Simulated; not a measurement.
Reaction (formal exchange of groups at a B–C bond): `CBCl` + `[CH3][Zn][F]` → `[F][Zn][CH2]BCl` + CH₄

Program: an electronic-structure code. Geometries: PBE0-D4/def2-TZVP. ΔE: electronic, gas phase. CBS: MP2 limit from def2 TZ/QZ plus the TZ coupled-cluster correction, frozen cores. This one scheme is used for every species. Functionals use def2-TZVPP. B3LYP here is the variant with VWN-RPA as its local correlation; programs differ in this. Scalar relativity is left out up to krypton. Each species was taken in one conformer, which may not be the lowest.

```json
{"level": "PBE0-D4", "ΔE (kJ/mol)": "-33.9"}
{"level": "B3LYP-D4", "ΔE (kJ/mol)": "-32.7"}
{"level": "r2SCAN", "ΔE (kJ/mol)": "-33.2"}
{"level": "MP2/def2-TZVPP", "ΔE (kJ/mol)": "-38.3"}
{"level": "SCS-MP2/def2-TZVPP", "ΔE (kJ/mol)": "-36.2"}
{"level": "CCSD(T)/def2-TZVPP", "ΔE (kJ/mol)": "-36.3"}
{"level": "HF/CBS(def2)", "ΔE (kJ/mol)": "-31.2"}
{"level": "MP2/CBS(def2)", "ΔE (kJ/mol)": "-36.4"}
```

What does CCSD(T)/CBS give? (An estimate is asked.)

The calculation gave: -34.5 kJ/mol. The listed levels differ from it by 0.6, 1.8, 1.3, -3.8, -1.7, -1.8, 3.3, -1.9 kJ/mol.

Largest T1 diagnostic among the species: 0.016.

The D4 term adds −4.5 kJ/mol with B3LYP and −2.5 kJ/mol with PBE0; it sums over pairs of atoms, weighted by their polarisabilities, and B3LYP, whose exchange is more repulsive, gets the larger term. In def2-TZVPP, CCSD(T) changes the Hartree–Fock value by −5.0 kJ/mol (the triples alone add −1.9 kJ/mol) and MP2 by −6.9 kJ/mol.

Wall-clock times of runs on species here (5 to 8 atoms): PBE0-D4/def2-TZVPP single point (4 runs), 0.25 to 4 s each; B3LYP-D4/def2-TZVPP single point (4 runs), 0.4 to 6.5 s each; PBE0-D4/def2-TZVP relaxation (4 runs), 0.85 to 38 s each; PBE0-D4/def2-TZVP vibrational analysis (3 runs), 1.7 to 52 s each. They ran on 2 to 4 threads of Arm Neoverse V1 or Intel Xeon 6975P-C (where recorded). Some hosts were shared, and the program was a development build.
